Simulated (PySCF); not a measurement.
Excited states between 380 and 750 nm. Vertical TDDFT excitations of isolated species (PySCF; the level stands beside each; core orbitals frozen in the response), one conformer each, no solvent.

1. `O[SiH](O)C#CC#C`
2. `C1CCC1C(=C=O)C`
3. `Cc1cpc(C=O)s1`
4. `[SiH3]C1=C([SiH3])C(=S)C1`
5. `CCO[C@H]1CCO1`
6. `[C@]12(CC[C@@H](C1)C2)C=O`
7. `C1[C@@H](CC=CC1=O)C`
8. `[NH3+][BH2-]O`
9. `C#C/C=C/C=S`

Problem. For which of them does the calculation put a singlet between 380 and 750 nm?

Solution. 4 and 9.

1. (B3LYP/def2-SVPD on a GFN2-xTB geometry) 278 nm (f 0.000); 269 nm (f 0.000); 268 nm (f 0.000); 189 nm (f 0.002); 187 nm (f 0.393).
2. (CAM-B3LYP/def2-SVPD on a GFN2-xTB geometry) 365 nm (f 0.000); 214 nm (f 0.002); 186 nm (f 0.019); 179 nm (f 0.008); 178 nm (f 0.015). No computed singlet lies in the visible range (380 to 750 nm); the lowest, at 365 nm, stands 0.14 eV above its violet end (3.26 eV); a Tamm–Dancoff triplet lies at 410 nm, without intensity as long as spin–orbit coupling is left out.
3. (CAM-B3LYP/def2-SVPD on a GFN2-xTB geometry) 341 nm (f 0.000); 291 nm (f 0.204); 274 nm (f 0.081); 263 nm (f 0.006); 208 nm (f 0.000). No computed singlet lies in the visible range (380 to 750 nm); the lowest, at 341 nm, stands 0.37 eV above its violet end (3.26 eV); a Tamm–Dancoff triplet lies at 496 nm, without intensity as long as spin–orbit coupling is left out.
4. (CAM-B3LYP/def2-SVPD on a GFN2-xTB geometry) 530 nm (f 0.000); 270 nm (f 0.399); 249 nm (f 0.005); 235 nm (f 0.000); 223 nm (f 0.000). S1 lies in the visible range (380 to 750 nm), at 530 nm, dark in the vertical dipole picture (f under 0.0005); light of that wavelength is green, and its complementary colour is purple; a Tamm–Dancoff triplet lies at 638 nm, without intensity as long as spin–orbit coupling is left out.
5. (PBE0/def2-SVPD on a GFN2-xTB geometry) 171 nm (f 0.008); 164 nm (f 0.009); 162 nm (f 0.013); 160 nm (f 0.018); 155 nm (f 0.002).
6. (PBE0/def2-SVPD on a GFN2-xTB geometry) 299 nm (f 0.000); 182 nm (f 0.002); 179 nm (f 0.034); 175 nm (f 0.030); 173 nm (f 0.081).
7. (B3LYP/def2-SVPD on a PBE0-D3(BJ)/def2-SVP geometry) 343 nm (f 0.000); 215 nm (f 0.241); 197 nm (f 0.014); 194 nm (f 0.003); 186 nm (f 0.007). No computed singlet lies in the visible range (380 to 750 nm); the lowest, at 343 nm, stands 0.36 eV above its violet end (3.26 eV).
8. (CAM-B3LYP/def2-SVPD on a PBE0-D3(BJ)/def2-SVP geometry) 201 nm (f 0.019); 181 nm (f 0.055); 174 nm (f 0.009); 161 nm (f 0.031); 157 nm (f 0.045).
9. (CAM-B3LYP/def2-SVPD on a PBE0-D3(BJ)/def2-SVP geometry) 602 nm (f 0.000); 294 nm (f 0.771); 272 nm (f 0.000); 216 nm (f 0.000); 210 nm (f 0.046). S1 lies in the visible range (380 to 750 nm), at 602 nm, dark in the vertical dipole picture (f under 0.0005); light of that wavelength is orange, and its complementary colour is green-blue; a Tamm–Dancoff triplet lies at 604 nm, without intensity as long as spin–orbit coupling is left out.

Wall times: TDDFT B3LYP/def2-SVPD (2 runs, 11 to 18 atoms), 41 to 59 s each; TDDFT PBE0/def2-SVPD (2 runs, 17 to 18 atoms), 37 to 83 s each; TDDFT CAM-B3LYP/def2-SVPD (5 runs, 9 to 18 atoms), 20 s to 3 min each. They ran on one thread of various AMD EPYC, Arm Neoverse and Intel Xeon processors (where recorded). This isn't a like-for-like benchmark. Some hosts were shared, so the times are rough.
